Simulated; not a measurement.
Species: neutral tennessine. Configuration: [Rn] 5f14 6d10 7s2 7p5 (a chosen configuration; the ground configuration is not known). Calculated with a radial shooting solver on a logarithmic mesh with Libxc functionals: scalar-relativistic Kohn-Sham, LDA (Slater exchange, Perdew-Wang correlation), spin-polarised, spherical densities, finite nucleus; open shells are filled with parallel spins first (spin-orbit coupling, left out, can overturn this in heavy ions); Fermi nuclear charge, rms radius 6.13 fm (estimated from 0.836 A^(1/3) + 0.57 fm).

Radial electron density D(r) = 4 pi r^2 rho(r):

```
   r/bohr * D(r) (the largest magnitude, 248, reaches the edge; | marks zero)
0.0005044 |          *
0.0005919 |           *
 0.000689 |             *
0.0008086 |                *
0.0009489 |                  *
 0.001114 |                     *
 0.001307 |                        *
 0.001533 |                           *
 0.001785 |                              *
 0.002095 |                                 *
 0.002458 |                                    *
 0.002885 |                                      *
 0.003386 |                                        *
 0.003973 |                                         *
 0.004625 |                                         *
 0.005428 |                                         *
  0.00637 |                                       *
 0.007475 |                                     *
 0.008772 |                                   *
  0.01029 |                                  *
  0.01198 |                                  *
  0.01406 |                                    *
   0.0165 |                                        *
  0.01937 |                                             *
  0.02273 |                                                   *
  0.02646 |                                                      *
  0.03105 |                                                      *
  0.03644 |                                                  *
  0.04276 |                                             *
  0.05018 |                                           *
  0.05888 |                                            *
  0.06855 |                                                 *
  0.08044 |                                                      *
   0.0944 |                                                     *
   0.1108 |                                              *
     0.13 |                                       *
   0.1526 |                                      *
   0.1776 |                                         *
   0.2084 |                                          *
   0.2446 |                                    *
    0.287 |                         *
   0.3368 |                  *
   0.3921 |                  *
   0.4601 |                  *
     0.54 |                *
   0.6337 |            *
   0.7436 |         *
   0.8727 |      *
    1.016 |     *
    1.192 |   *
    1.399 |  *
    1.642 | *
    1.927 |*
    2.261 |*
    2.632 |*
    3.089 *
    3.625 *
    4.254 *
    4.992 *
    5.858 *
    6.819 *
    8.003 *
    9.391 *
```

D(r) has 5 maxima, at r = 0.00448, 0.0287, 0.0851, 0.199, 0.453 bohr, and minima at 0.0112, 0.0514, 0.144, 0.374 bohr, inside which lie 1.76, 10.41, 30.25, 62.94 electrons.

Timing: the calculation behind this needed 0.4 s (wall time) on one thread (processor not recorded).
